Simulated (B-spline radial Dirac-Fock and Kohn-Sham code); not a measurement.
**Photoemission from Am at 1300 eV, detector at θ = 60°, φ = 180°**

System: the free americium atom in the configuration 1s2 2s2 2p6 3s2 3p6 3d10 4s2 4p6 4d10 4f14 5s2 5p6 5d10 5f7 6s2 6p6 7s2. Level of theory: Dirac-Hartree-Slater photoionisation with a Latter tail; cross sections with all multipoles, angular parameters from the dipole term and its interference with E2; an atomic code on a B-spline grid. Thresholds are tabulated edges, those marked * orbital energies of the model. For linearly polarised light dσ/dΩ = σ/(4π) [1 + β P₂(cos θ) + (δ + γ cos²θ) sin θ cos φ], with θ from the polarisation vector and φ the angle between the beam and the projection of the electron momentum on the plane normal to the polarisation. The dipole factor is 1 + βP₂ and the non-dipole term is the rest of the bracket. Open shells are filled statistically over j.

```
subshell  threshold (eV)  σ (kb)      β      γ       δ  dipole factor  non-dipole term  dσ/dΩ (kb/sr)
   4p3/2          1165.0     133  -0.01  -0.15   0.193          1.001           -0.134           9.15
   4d3/2           880.0     183   0.16   0.12   0.158          0.980           -0.162           11.9
   4d5/2           829.0     289   0.57   0.23   0.107          0.928           -0.143           18.1
   4f5/2           461.0     485   0.79  -0.03   0.034          0.901           -0.023           33.9
   4f7/2           446.0     620   0.83  -0.03   0.037          0.897           -0.026           43.0
      5s           365.0    12.8   1.49   0.70   0.003          0.813           -0.154          0.672
   5p1/2           298.0    10.7   1.12   0.66   0.009          0.860           -0.151          0.602
   5p3/2           219.0    40.9   1.15   0.36   0.012          0.857           -0.087           2.50
   5d3/2           116.0    43.7   0.90   0.15   0.004          0.887           -0.036           2.96
   5d5/2           106.0    65.3   1.19   0.11   0.003          0.851           -0.026           4.29
   5f5/2           7.62*    19.6   1.02   0.02   0.035          0.872           -0.035           1.31
   5f7/2           6.29*    24.4   1.04   0.03   0.037          0.870           -0.037           1.62
      6s          54.53*    2.90   1.55   0.63   0.001          0.806           -0.139          0.154
   6p1/2          34.60*    2.07   1.27   0.63  -0.006          0.841           -0.131          0.117
   6p3/2          23.31*    6.54   1.23   0.33   0.002          0.846           -0.074          0.401
      7s           5.29*   0.245   1.56   0.63   0.001          0.805           -0.136         0.0130
```

Values without a named source are computed, but for edge energies of neutral atoms, which are taken from tables.
